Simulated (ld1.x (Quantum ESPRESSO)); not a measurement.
**Configuration tests for Th (TM)**

```
Element                 : thorium (Th)
Generator               : ld1.x (Quantum ESPRESSO) 7.5
Type                    : norm-conserving Troullier–Martins (Kleinman–Bylander form)
Functional              : PBEsol
Relativity              : scalar-relativistic
Frozen core             : [Xe] 4f14 5d10 6s2
Valence charge          : 10
Reference configuration : 5f0 6p6 6d2 7s2 7p0
Partial waves           : 6p (bound): rc 3.05 bohr; 6d (bound): rc 2.55 bohr; 5f (bound, empty): rc 1.90 bohr; 7s (bound): rc 2.80 bohr
Local potential         : the s channel
Core correction         : Bessel-smoothed model core, default radius (core density twice the valence density)
```

Energies are relative to the spin-unpolarised reference configuration 5f0 6p6 6d2 7s2 7p0; without spin polarisation the order of configurations can differ from experiment. The frozen-core shift is the all-electron ΔE with the core orbitals held at their reference shape minus the fully relaxed ΔE.

| valence configuration | charge | ΔE all-electron (eV) | error AE − PS (meV) | frozen-core shift (meV) |
| --- | --- | --- | --- | --- |
| 5f0 6p6 6d2 7s1 7p0 | +1 | 6.930 | -0.6 | +2.2 |
| 5f0 6p6 6d1 7s0 7p0 | +3 | 37.944 | -36 | +21 |
| 5f0 6p6 6d3 7s1 7p0 | 0 | 1.437 | -12 | +4.8 |
| 5f1 6p6 6d2 7s0 7p0 | +1 | 7.986 | -308 | +166 |
| 5f0 6p6 6d2 7s0 7p1 | +1 | 10.994 | -397 | +2.8 |

**Question.** What are ΔE and the potential's error for 5f0 6p6 6d3 7s0 7p0?

**Answer.** ΔE = 7.855 eV all-electron; the error (AE − PS) is -28 meV.

**Question.** What are ΔE and the potential's error for 5f0 6p6 6d2 7s0 7p0?

**Answer.** ΔE = 19.133 eV all-electron; the error (AE − PS) is -21 meV.

The calculation behind this took 2.7 s of wall time on one thread (processor not recorded).
